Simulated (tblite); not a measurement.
Species: C7H13FSi.
Cartesian coordinates in Å at the GFN2-xTB level; atoms count from 1:
```xyz
22
C7H13FSi angstrom
C      0.4263   -1.7915   -0.0951
C      0.0567   -0.3352    0.0046
C     -1.2242    0.0439    0.1229
Si    -1.9075    1.8075    0.1493
C     -2.2928   -1.0080    0.2113
F     -3.4707   -0.4802    0.6912
C      1.1553    0.6523   -0.0032
C      2.3267    0.5447   -0.9475
C      2.5327    0.3266    0.5149
H      1.4531   -1.9249   -0.4199
H      0.3129   -2.2772    0.8756
H     -0.2231   -2.3056   -0.8022
H     -1.0229    2.7227   -0.5797
H     -3.1961    1.8189   -0.5384
H     -2.0479    2.2486    1.5380
H     -2.5294   -1.4342   -0.7732
H     -2.0253   -1.8174    0.9007
H      0.8184    1.6586    0.2021
H      2.6955    1.4565   -1.3915
H      2.3759   -0.3049   -1.6114
H      3.0414    1.0907    1.0829
H      2.7347   -0.6725    0.8677
```

All values are computed: GFN2-xTB (tblite) harmonic vibrations without scaling, gas phase. Against measured fundamentals such values can be off by several per cent, at times by over 20. Modes of hydrogen on silicon can be 10 to 20 % off. One conformer, not necessarily the lowest. The optimisation stopped once no atom felt more than 0.01 eV/Å.

Lowest wavenumbers of the output (negative numbers stand for imaginary wavenumbers):
```
mode    cm-1
  1     -44.8
  2      56.2
  3      63.8
  4     113.9
  5     141.7
  6     165.1
  7     218.5
  8     252.8
  9     298.6
 10     327.9
 11     364.2
 12     391.8
 13     491.6
 14     524.4
 15     575.9
```

Q: Is this structure a minimum?

A: Not by this Hessian. 1 mode is imaginary beyond 20i (45i cm⁻¹), so at this level the point lies at or near a first-order saddle. The curvature is small, so loose convergence or finite differences may be the whole cause.

Q: Which atoms move in the imaginary mode?

A: 45i: H15 (Si–H hydrogen) 31 %, H13 (Si–H hydrogen) 21 %, H14 (Si–H hydrogen) 16 %, Si4 (SiH3 silicon) 13 %. These are shares of the mass-weighted motion.

Q: What is the remedy?

A: Step along that mode in both directions, optimise again with tighter thresholds and repeat the frequencies. The zero-point energy of this point (109.6 kcal/mol) counts the 59 real modes alone, and thermal corrections from it aren't those of a minimum.

The run took 1.7 s on one thread, Arm Neoverse N1 (aarch64), shared host with 64 logical CPUs at a one-minute load of 61. This covers the Hessian and the dipole derivatives.
